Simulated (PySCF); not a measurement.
**Vertical ionisation of several complexes**

Computed with PySCF 2.14.0, TPSS, def2-SVP on the ligands and scalar-relativistic core potentials on the metal (def2; Stuttgart 1997 for actinides; CRENBL for Ra), no spin-orbit coupling, vacuum. One electron is taken off at the relaxed geometry; the lower of the one or two spin states computed is given. Charges are Mulliken's.

| compound | state | point group | M–first ligand (Å) | ionisation energy (eV) | −ε(HOMO) (eV) | state after | change of charge on M (e) | spin on M after (e) |
| --- | --- | --- | --- | --- | --- | --- | --- | --- |
| [Pb(CH3)2]2+ | singlet | D3h | 2.293 | 21.52 | 18.48 | doublet | 0.31 | 0.27 |
| [BiF3]2+ | singlet | C2v | 1.995 | 27.63 | 23.88 | doublet | 0.27 | -0.06 |
| [Ra(H2O)3]2+ | singlet | D3 | 2.743 | 21.29 | 16.05 | doublet | 0.06 | 0.00 |

What follows for compound [Ra(NH3)]2+, state singlet, point group C3v, M–first ligand (Å) 2.858?

ionisation energy (eV): 21.27, −ε(HOMO) (eV): 16.98, state after: doublet, change of charge on M (e): 0.19, spin on M after (e): 0.04.

One start shape was tried for each compound. Distances are means of the shortest metal–ligand contacts. Open shells may have lower solutions than those found. Not shown here to be minima: [Pb(CH3)2]2+, [BiF3]2+, [Ra(H2O)3]2+, [Ra(NH3)]2+. Where the spin on M lies well between 0 and 1 the hole is shared, which such functionals overdo.

Run times: 12 timed runs behind this (inputs of 4 to 10 atoms) needed 1.9 s to 2.9 min of wall time each (median 21 s), on 2 threads of Arm Neoverse V1 or Intel Xeon Platinum 8259CL (Skylake/Cascade Lake). The hosts were shared with other jobs, which can slow a run.
